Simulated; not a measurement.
The same group exchange along the group Mg, Zn, Cd.

Program: an electronic-structure code. Geometries: PBE0-D4/def2-TZVP. ΔE: electronic, gas phase. CBS: MP2 limit from def2 TZ/QZ plus the TZ coupled-cluster correction, frozen cores. def2 core potentials past Kr. For Cd, Mg outer-core shells are correlated without core-valence functions, which leaves a few kJ/mol of doubt a bond. Scalar relativity is left out up to krypton. One conformer a species, not always the lowest.

Question: Order these by ΔE at CCSD(T)/CBS, lowest first. (Best estimate.)
A. `[SiH3][O][Mg][Cl]` + `C=CCCC` → `C[CH2][Mg][Cl]` + `C=CCO[SiH3]`
B. `[SiH3][O][Zn][Cl]` + `C=CCCC` → `C[CH2][Zn][Cl]` + `C=CCO[SiH3]`
C. `[SiH3][O][Cd][Cl]` + `C=CCCC` → `C[CH2][Cd][Cl]` + `C=CCO[SiH3]`

Answer: C (+22.6 kcal/mol), B (+30.9 kcal/mol), A (+56.3 kcal/mol).

Largest T1 diagnostic: 0.015, for `[SiH3][O][Zn][Cl]`.

Wall-clock times of runs on species here: PBE0-D4/def2-TZVP vibrational analysis (7 runs), 68 s to 3.1 min each. They ran on 2 to 4 threads of Arm Neoverse V1 or Arm Neoverse V2 (where recorded). Some shared hosts; development build.
